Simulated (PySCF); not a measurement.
C5H5Cl, SMILES ClC1=CC=CC1. Heavy atoms are numbered as in [Cl:1][C:2]1=[CH:3][CH:4]=[CH:5][CH2:6]1. Hydrogens are named by the atom that carries them.

Coordinates come from a ωB97X-D3(BJ)/def2-SVP optimisation. Other conformers were not sampled.

These are ωB97X/def2-TZVP in PySCF values and carry that method's errors.

ESP charges are fitted to the potential on shells at 1.4 to 2.0 van der Waals radii. Atomic charges (e), one atom of each kind:

| atom | meta-Löwdin | Mulliken | IAO | ESP fit |
|---|---|---|---|---|
| Cl1 | ? | -0.07 | -0.02 | -0.11 |
| C2 | 0.01 | -0.04 | -0.02 | 0.04 |
| C3 (CH) | -0.15 | -0.18 | -0.18 | -0.10 |
| C4 (CH) | ? | -0.10 | -0.15 | -0.20 |
| C5 (CH) | ? | -0.25 | -0.16 | -0.17 |
| C6 (CH2) | -0.21 | -0.08 | -0.27 | -0.20 |
| H on C3 | 0.13 | 0.15 | 0.16 | 0.14 |
| H on C4 | ? | 0.14 | 0.15 | 0.16 |
| H on C5 | ? | 0.14 | 0.15 | 0.14 |
| H on C6 | 0.14 | 0.13 | 0.17 | 0.15 |

Q: What belongs in the gaps? (The exact figures need the calculation; the answer reports its results.)

A: 
- Cl1, meta-Löwdin: -0.05
- C4 (CH), meta-Löwdin: -0.12
- C5 (CH), meta-Löwdin: -0.13
- H on C4, meta-Löwdin: 0.12
- H on C5, meta-Löwdin: 0.12

Computed Mayer and Wiberg (Löwdin basis) orders of the bonds:
| bond | Mayer | Wiberg |
|---|---|---|
| Cl1–C2 | 1.13 | 1.71 |
| C2–C3 | 1.82 | 1.87 |
| C3–C4 | 1.06 | 1.25 |
| C4–C5 | 1.86 | 1.93 |
| C2–C6 | 1.00 | 1.18 |
| C5–C6 | 1.01 | 1.19 |
